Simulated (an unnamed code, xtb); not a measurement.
# Two isomers of C2H7ClGe

Structure X: `[CH3][GeH2][CH2]Cl`, a singlet. Structure Y: `C[CH2][GeH2][Cl]`, a singlet. Both are isolated molecules in the gas phase, relaxed with PBE0-D3(BJ)/def2-SVP; the shapes shown needn't be the lowest conformers.

X (Å):

```yaml
atoms:
  - { symbol: C, position_ang: [1.8912, 0.6410, 0.4153] }
  - { symbol: C, position_ang: [3.4919, -0.8374, -1.8992] }
  - { symbol: Cl, position_ang: [2.9380, -2.4029, -1.2281] }
  - { symbol: Ge, position_ang: [2.1654, 0.5655, -1.5100] }
  - { symbol: H, position_ang: [1.0635, 1.3177, 0.6700] }
  - { symbol: H, position_ang: [1.6547, -0.3674, 0.7836] }
  - { symbol: H, position_ang: [2.8026, 0.9949, 0.9187] }
  - { symbol: H, position_ang: [0.8618, 0.2052, -2.2462] }
  - { symbol: H, position_ang: [2.7079, 1.9046, -2.0578] }
  - { symbol: H, position_ang: [3.6410, -0.9688, -2.9796] }
  - { symbol: H, position_ang: [4.4636, -0.6035, -1.4419] }
```

Y (Å):

```yaml
atoms:
  - { symbol: C, position_ang: [1.5232, 1.6011, -0.2945] }
  - { symbol: C, position_ang: [1.7642, 0.1221, -0.0249] }
  - { symbol: Cl, position_ang: [-0.5920, -0.6559, -2.2237] }
  - { symbol: Ge, position_ang: [0.1577, -0.9669, -0.2042] }
  - { symbol: H, position_ang: [2.4572, 2.1796, -0.2212] }
  - { symbol: H, position_ang: [1.1103, 1.7563, -1.3029] }
  - { symbol: H, position_ang: [0.8094, 2.0346, 0.4238] }
  - { symbol: H, position_ang: [2.1555, -0.0455, 0.9934] }
  - { symbol: H, position_ang: [2.5113, -0.2932, -0.7206] }
  - { symbol: H, position_ang: [0.4334, -2.4733, -0.0617] }
  - { symbol: H, position_ang: [-0.9667, -0.5175, 0.7459] }
```

Estimate which is lower in electronic energy at CCSD(T)/def2-SVP + ΔMP2/def2-TZVPP, and by roughly how much.

The CCSD(T)/def2-SVP + ΔMP2/def2-TZVPP calculation puts structure Y lower, by 27.1 kcal/mol.

Level by level:

```
                             level              geometry  E(Y) − E(X) (kcal/mol)  departure from the last row (kcal/mol)  job, with rough time for the two
                          GFN2-xTB              GFN2-xTB                     −37.9                                   −10.8                      optimisation
                         HF/STO-3G              GFN2-xTB                     −30.8                                    −3.7              single point, 0.42 s
                r2SCAN-D4/def2-SVP              GFN2-xTB                     −28.7                                    −1.6               single point, 4.7 s
              PBE0-D3(BJ)/def2-SVP  PBE0-D3(BJ)/def2-SVP                     −29.5                                    −2.5                optimisation, 49 s
                       HF/def2-SVP  PBE0-D3(BJ)/def2-SVP                     −32.6                                    −5.6           part of the CCSD(T) run
                      MP2/def2-SVP  PBE0-D3(BJ)/def2-SVP                     −30.5                                    −3.4           part of the CCSD(T) run
                  CCSD(T)/def2-SVP  PBE0-D3(BJ)/def2-SVP                     −29.9                                    −2.8                      single point
CCSD(T)/def2-SVP + ΔMP2/def2-TZVPP  PBE0-D3(BJ)/def2-SVP                     −27.1                                                        single point, 31 s
```

As drawn, Y has 1 C–C, 1 Cl–Ge in place of 1 C–Ge, 1 C–Cl.

The levels shown agree on the order. The largest departure from CCSD(T)/def2-SVP + ΔMP2/def2-TZVPP is that of GFN2-xTB, 10.8 kcal/mol. The last row adds to CCSD(T) the change of the MP2 difference between the two basis sets, here +2.8 kcal/mol.

With harmonic frequencies from PBE0-D3(BJ)/def2-SVP (ideal gas, rigid rotor, one conformer each, 298.15 K, 1 atm): the zero-point term adds +1.3 kcal/mol; ΔH is −26.0 and ΔG −25.6 kcal/mol.

The correlated steps freeze 16 core orbitals; the filled d shell of Ge is correlated, in a basis made for valence electrons. Programs: unnamed code, xtb 6.7.1; the last row on 2 threads of Arm Neoverse V2 on a shared host.
